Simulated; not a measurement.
Steps of a relaxation of `BC[SiH](N)Cl` with RKS PBE0-D4/def2-TZVP.

```sh
$ dft run in.yaml --threads 4 --pin off --events-out ev --progress --plain --max-ram 10444MiB
```

```yaml
crystal:
  periodic: [false, false, false]
  atoms:
    - {symbol: B, position_ang: [-0.567664, 1.793816, 0.716718]}
    - {symbol: C, position_ang: [-0.723119, 0.245685, 0.790407]}
    - {symbol: Si, position_ang: [0.701253, -0.424843, -0.250021]}
    - {symbol: N, position_ang: [0.320628, -1.990878, -0.871714]}
    - {symbol: Cl, position_ang: [1.055892, 1.044940, -1.743479]}
    - {symbol: H, position_ang: [0.304066, 2.349007, 1.363978]}
    - {symbol: H, position_ang: [-1.301399, 2.472670, 0.025411]}
    - {symbol: H, position_ang: [-1.673244, -0.153409, 0.379539]}
    - {symbol: H, position_ang: [-0.529626, -0.184185, 1.796641]}
    - {symbol: H, position_ang: [1.985394, -0.538933, 0.508335]}
    - {symbol: H, position_ang: [1.066867, -2.537824, -1.310844]}
    - {symbol: H, position_ang: [-0.562150, -2.131347, -1.370770]}
basis:
  gaussian: {orbitals: def2-TZVP}
hamiltonian: {xc: pbe0, dispersion: d4}
relax: {f_tol: 0.005, max_steps: 150}
```

Positions (Å) and forces (eV/Å) along the path, 11 of 22 steps:

```xyz
12
step=1 energy=-23710.4122 eV
B    -0.568    1.794    0.717   -0.044    0.209    0.092
C    -0.723    0.246    0.790    0.013   -0.195   -0.034
Si    0.701   -0.425   -0.250   -0.121   -0.184   -0.225
N     0.321   -1.991   -0.872    0.078    0.177   -0.365
Cl    1.056    1.045   -1.743   -0.063   -0.420    0.390
H     0.304    2.349    1.364   -0.328   -0.227   -0.268
H    -1.301    2.473    0.025    0.295   -0.270    0.250
H    -1.673   -0.153    0.380    0.458    0.185    0.211
H    -0.530   -0.184    1.797   -0.107    0.203   -0.451
H     1.985   -0.539    0.508   -0.269    0.056   -0.199
H     1.067   -2.538   -1.311   -0.474    0.364    0.278
H    -0.562   -2.131   -1.371    0.562    0.104    0.320
12
step=2 energy=-23710.4640 eV
B    -0.578    1.791    0.730    0.101    0.014   -0.086
C    -0.718    0.248    0.784    0.027   -0.075   -0.003
Si    0.695   -0.427   -0.248   -0.080   -0.099   -0.126
N     0.320   -1.981   -0.868    0.036    0.203   -0.059
Cl    1.063    1.010   -1.730   -0.018   -0.107    0.061
H     0.295    2.336    1.355   -0.136   -0.057   -0.025
H    -1.290    2.459    0.032    0.046   -0.071    0.112
H    -1.658   -0.148    0.378    0.118    0.047    0.056
H    -0.533   -0.180    1.780   -0.029    0.049   -0.115
H     1.977   -0.527    0.489   -0.082   -0.007   -0.006
H     1.058   -2.516   -1.309   -0.113    0.086    0.091
H    -0.554   -2.121   -1.358    0.129    0.016    0.099
12
step=3 energy=-23710.4699 eV
B    -0.566    1.786    0.722   -0.143   -0.014    0.173
C    -0.708    0.248    0.771    0.069    0.053   -0.077
Si    0.697   -0.419   -0.262   -0.042   -0.094    0.041
N     0.319   -1.969   -0.862    0.025    0.089    0.010
Cl    1.070    0.990   -1.752    0.005    0.031   -0.032
H     0.273    2.330    1.381    0.059    0.005   -0.028
H    -1.296    2.456    0.057    0.021    0.018   -0.075
H    -1.644   -0.143    0.366   -0.045   -0.004   -0.033
H    -0.527   -0.182    1.761    0.033   -0.012    0.030
H     1.964   -0.524    0.487    0.041    0.011    0.018
H     1.051   -2.513   -1.291    0.043   -0.054   -0.014
H    -0.555   -2.115   -1.342   -0.066   -0.030   -0.013
12
step=6 energy=-23710.4750 eV
B    -0.572    1.792    0.758   -0.031   -0.028   -0.018
C    -0.711    0.254    0.748    0.028    0.032    0.017
Si    0.700   -0.411   -0.281   -0.030    0.013   -0.007
N     0.328   -1.970   -0.852    0.053    0.002    0.000
Cl    1.057    0.977   -1.796    0.002   -0.007   -0.003
H     0.261    2.317    1.439    0.027    0.007    0.028
H    -1.267    2.479    0.071   -0.009    0.014   -0.004
H    -1.644   -0.119    0.321   -0.020   -0.005   -0.032
H    -0.541   -0.210    1.726    0.013   -0.008    0.018
H     1.972   -0.488    0.465    0.016    0.002    0.009
H     1.055   -2.527   -1.274    0.000   -0.010    0.007
H    -0.560   -2.148   -1.292   -0.048   -0.013   -0.014
12
step=8 energy=-23710.4772 eV
B    -0.566    1.799    0.800   -0.012    0.005    0.005
C    -0.715    0.265    0.715    0.019   -0.008    0.032
Si    0.700   -0.396   -0.312   -0.017    0.011   -0.026
N     0.344   -1.977   -0.829   -0.045   -0.044   -0.016
Cl    1.023    0.945   -1.872   -0.007   -0.006    0.007
H     0.239    2.287    1.543   -0.010   -0.017   -0.015
H    -1.222    2.520    0.108    0.009    0.001    0.012
H    -1.643   -0.076    0.247    0.008    0.005   -0.012
H    -0.573   -0.247    1.675   -0.001    0.019   -0.024
H     1.982   -0.430    0.424    0.000   -0.004    0.007
H     1.066   -2.547   -1.241    0.015    0.007    0.007
H    -0.557   -2.199   -1.223    0.039    0.031    0.022
12
step=12 energy=-23710.4784 eV
B    -0.562    1.801    0.826    0.034   -0.001   -0.026
C    -0.723    0.273    0.694   -0.018    0.014    0.004
Si    0.693   -0.390   -0.329    0.027   -0.003   -0.004
N     0.355   -1.988   -0.807   -0.012    0.015    0.015
Cl    0.987    0.919   -1.920   -0.009    0.000   -0.003
H     0.247    2.255    1.585   -0.018   -0.003    0.006
H    -1.201    2.554    0.151   -0.004   -0.006    0.014
H    -1.647   -0.045    0.202    0.005    0.001    0.008
H    -0.599   -0.262    1.643   -0.002   -0.006   -0.007
H     1.980   -0.394    0.399   -0.008   -0.003    0.002
H     1.086   -2.559   -1.203    0.005    0.003   -0.001
H    -0.540   -2.219   -1.207    0.000   -0.011   -0.006
12
step=14 energy=-23710.4789 eV
B    -0.552    1.804    0.848    0.002   -0.005    0.009
C    -0.729    0.281    0.673   -0.019    0.017    0.006
Si    0.689   -0.383   -0.347    0.023   -0.028   -0.007
N     0.366   -1.997   -0.787    0.003    0.041    0.016
Cl    0.950    0.895   -1.967   -0.004   -0.008    0.009
H     0.244    2.227    1.638   -0.020   -0.011   -0.020
H    -1.173    2.582    0.185    0.014   -0.015    0.007
H    -1.651   -0.014    0.161    0.022    0.011    0.017
H    -0.624   -0.279    1.611   -0.004    0.006   -0.020
H     1.980   -0.360    0.375   -0.013   -0.001   -0.010
H     1.103   -2.569   -1.169   -0.003    0.008   -0.001
H    -0.526   -2.243   -1.186   -0.002   -0.014   -0.007
12
step=16 energy=-23710.4792 eV
B    -0.548    1.803    0.860    0.012   -0.007   -0.010
C    -0.733    0.285    0.666   -0.007    0.008    0.025
Si    0.684   -0.379   -0.355    0.012   -0.021   -0.016
N     0.371   -2.000   -0.777   -0.015    0.019    0.002
Cl    0.929    0.883   -1.989   -0.004   -0.002    0.002
H     0.238    2.212    1.669   -0.014   -0.005   -0.006
H    -1.146    2.593    0.190    0.002   -0.007    0.009
H    -1.654    0.004    0.145    0.010    0.004   -0.001
H    -0.638   -0.289    1.596   -0.001    0.008   -0.015
H     1.979   -0.341    0.358   -0.006   -0.002    0.002
H     1.113   -2.568   -1.156    0.001    0.006    0.002
H    -0.519   -2.258   -1.174    0.011   -0.001    0.005
12
step=18 energy=-23710.4793 eV
B    -0.543    1.803    0.871   -0.001   -0.002   -0.001
C    -0.735    0.289    0.659    0.004   -0.002    0.020
Si    0.682   -0.376   -0.362   -0.005   -0.010   -0.010
N     0.376   -2.002   -0.768   -0.013    0.001   -0.009
Cl    0.909    0.872   -2.009    0.000   -0.002    0.002
H     0.230    2.200    1.696   -0.004   -0.002   -0.003
H    -1.125    2.602    0.198    0.002   -0.001    0.004
H    -1.653    0.020    0.128    0.001    0.000   -0.007
H    -0.650   -0.297    1.583    0.000    0.009   -0.009
H     1.979   -0.327    0.345    0.003    0.000    0.001
H     1.121   -2.568   -1.143    0.002    0.002    0.003
H    -0.513   -2.271   -1.162    0.013    0.008    0.010
12
step=20 energy=-23710.4793 eV
B    -0.542    1.803    0.875    0.004    0.002   -0.002
C    -0.734    0.290    0.656    0.001   -0.002    0.000
Si    0.682   -0.375   -0.366   -0.006    0.001    0.001
N     0.377   -2.003   -0.765    0.004   -0.003   -0.004
Cl    0.902    0.868   -2.017    0.002   -0.001    0.000
H     0.224    2.196    1.709   -0.001    0.000    0.002
H    -1.117    2.605    0.201   -0.002    0.001    0.000
H    -1.650    0.025    0.119   -0.002   -0.001    0.000
H    -0.654   -0.299    1.577   -0.001    0.000    0.001
H     1.981   -0.322    0.339    0.002    0.001   -0.001
H     1.122   -2.568   -1.139   -0.001   -0.001    0.002
H    -0.512   -2.274   -1.155   -0.001    0.003    0.002
12
step=22 energy=-23710.4793 eV
B    -0.543    1.803    0.875    0.002    0.001   -0.001
C    -0.734    0.290    0.656    0.000   -0.001   -0.003
Si    0.682   -0.375   -0.366    0.001    0.001    0.000
N     0.376   -2.002   -0.765    0.004    0.000   -0.001
Cl    0.904    0.868   -2.017   -0.001    0.000    0.000
H     0.223    2.196    1.709    0.000    0.000    0.001
H    -1.118    2.605    0.200   -0.001    0.000    0.000
H    -1.650    0.024    0.119    0.000    0.000    0.001
H    -0.654   -0.299    1.578    0.000   -0.001    0.001
H     1.981   -0.323    0.338    0.000    0.000    0.001
H     1.122   -2.569   -1.139   -0.002   -0.001    0.001
H    -0.512   -2.274   -1.155   -0.002    0.000    0.000
```

Hardware: 4 threads of an Arm Neoverse V2 on a shared host. Wall time 72 s, peak host memory 0.6 GiB.
